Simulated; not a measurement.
Species: Sb3+. Configuration: [Kr] 4d10 5s1 5d1 (not the ground configuration).

All-electron calculation, Dirac Kohn-Sham, exchange-only PBE, spin-unpolarised, spherical densities, finite nucleus; open shells fill j = l - 1/2 first; Fermi nuclear charge, rms radius 4.6802 fm. Program: a radial shooting solver on a logarithmic mesh with Libxc functionals.

Energy parts (hartree):
part                    energy
total              -6478.08607
kinetic             6838.07298
electron-nucleus  -15676.76006
Hartree             2527.59438
exchange            -166.99337

Orbitals (lengths in bohr, moments of r in powers of bohr; r(max) is where P^2 peaks):
| orbital | occ. | eigenvalue (hartree) | <r^4> | r(max) | small-component weight |
|---|---|---|---|---|---|
| 1s1/2 | 2 | -1114.144 | 3.125e-06 | 0.01835 | 3.52e-02 |
| 2s1/2 | 2 | -170.5000 | 0.0005387 | 0.1038 | 7.47e-03 |
| 2p1/2 | 2 | -159.5971 | 0.0003461 | 0.07983 | 7.49e-03 |
| 2p3/2 | 4 | -150.3412 | 0.0004096 | 0.08444 | 7.14e-03 |
| 3s1/2 | 2 | -34.37693 | 0.02379 | 0.3001 | 2.18e-03 |
| 3p1/2 | 2 | -29.91936 | 0.02295 | 0.2865 | 2.12e-03 |
| 3p3/2 | 4 | -28.21161 | 0.02616 | 0.2969 | 2.02e-03 |
| 3d3/2 | 4 | -20.33767 | 0.02199 | 0.2425 | 1.91e-03 |
| 3d5/2 | 6 | -19.98270 | 0.02291 | 0.2455 | 1.88e-03 |
| 4s1/2 | 2 | -6.64340 | 0.7396 | 0.7229 | 6.00e-04 |
| 4p1/2 | 2 | -5.13491 | 0.9557 | 0.7458 | 5.39e-04 |
| 4p3/2 | 4 | -4.81807 | 1.096 | 0.7702 | 5.09e-04 |
| 4d3/2 | 4 | -2.42695 | 2.492 | 0.8403 | 3.69e-04 |
| 4d5/2 | 6 | -2.38040 | 2.616 | 0.8494 | 3.61e-04 |
| 5s1/2 | 1 | -1.49437 | 29.29 | 1.796 | 1.12e-04 |
| 5p1/2 | 0 | -1.14365 | 50.62 | 2.023 | 8.71e-05 |
| 5p3/2 | 0 | -1.10420 | 56.85 | 2.090 | 8.27e-05 |
| 5d3/2 | 1 | -0.64886 | 212.7 | 2.866 | 4.73e-05 |
| 5d5/2 | 0 | -0.64448 | 218.7 | 2.891 | 4.69e-05 |
| 6s1/2 | 0 | -0.61178 | 547.3 | 4.069 | 3.48e-05 |
| 4f5/2 | 0 | -0.43441 | 374.4 | 3.023 | 3.42e-05 |
| 4f7/2 | 0 | -0.43410 | 376.2 | 3.029 | 3.39e-05 |
| 6d3/2 | 0 | -0.33400 | 2760 | 6.299 | 2.11e-05 |

The highest occupied level is 5d3/2 at -17.656 eV. The configuration is held as typed, so some empty levels lie below it. The electron density at the nucleus is 2.089e+05 e/bohr^3. Summed over all electrons, <r^2> = 37.12 bohr^2, which gives a Langevin (diamagnetic) susceptibility term of -29.4 x 10^-6 cm^3/mol. The density falls to 0.001 e/bohr^3 at r = 4.17 bohr.

The run behind this needed 0.2 s (wall time) on one thread (processor not recorded).
